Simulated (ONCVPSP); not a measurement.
## protactinium: excitation energies, all-electron against ONCV

ONCVPSP 4.0.1 input, shortened (lines: element, Z, core and valence counts, functional; n l f; lmax; l rc ep ncon nbas qcut; lloc lpopt rc5 dvloc0; l nproj debl; icmod fcfact rcfact), PBEsol, scalar-relativistic:

```
  Pa 91.00   12    5  -116133      upf
    1    0    2.00
    2    0    2.00
    2    1    6.00
    3    0    2.00
    3    1    6.00
    3    2   10.00
    4    0    2.00
    4    1    6.00
    4    2   10.00
    4    3   14.00
    5    0    2.00
    5    1    6.00
    5    2   10.00
    5    3    2.00
    6    0    2.00
    6    1    6.00
    6    2    1.00
    3
    0    2.45    0.00    4    7    4.30
    1    2.75    0.00    3    7    5.90
    2    1.55    0.00    4    9   10.90
    3    2.10    0.00    5   10    8.00
    4    5    1.45    3.00
    0    2    0.30
    1    1    0.50
    2    2    1.20
    3    2    3.00
    0    0.00    0.00
```

In the s channel the program set the typed energies aside and used -2.154, 0.050 Ha.

Energies are relative to the spin-unpolarised reference configuration 5d10 5f2 6s2 6p6 6d1; without spin polarisation the order of configurations can differ from experiment.

| valence configuration | charge | ΔE all-electron (eV) | error AE − PS (meV) |
| --- | --- | --- | --- |
| 5d10 5f2 6s2 6p6 6d1 7s2 | 0 | -18.441 | +20 |
| 5d10 5f2 6s2 6p6 6d1 7s1 | +1 | -11.813 | +12 |
| 5d10 5f2 6s2 6p6 6d0 | +3 | 17.853 | -3.5 |

**Question.** What are ΔE and the potential's error for 5d9 5f2 6s2 6p6 6d1 7s2?

**Answer.** ΔE = 81.675 eV all-electron; the error (AE − PS) is +280 meV.

Levels in the configuration 5d10 5f2 6s2 6p6 6d0:

| level | all-electron (eV) | pseudo (eV) |
| --- | --- | --- |
| 5d | -115.360 | -115.343 |
| 5f | -24.303 | -24.285 |
| 6s | -67.973 | -67.941 |
| 6p | -44.301 | -44.282 |

Note: no bound ghost flagged; GHOST(+) flagged for s at 2.08 eV.

The ONCVPSP run behind this needed 8 s of wall time on one thread (processor not recorded).
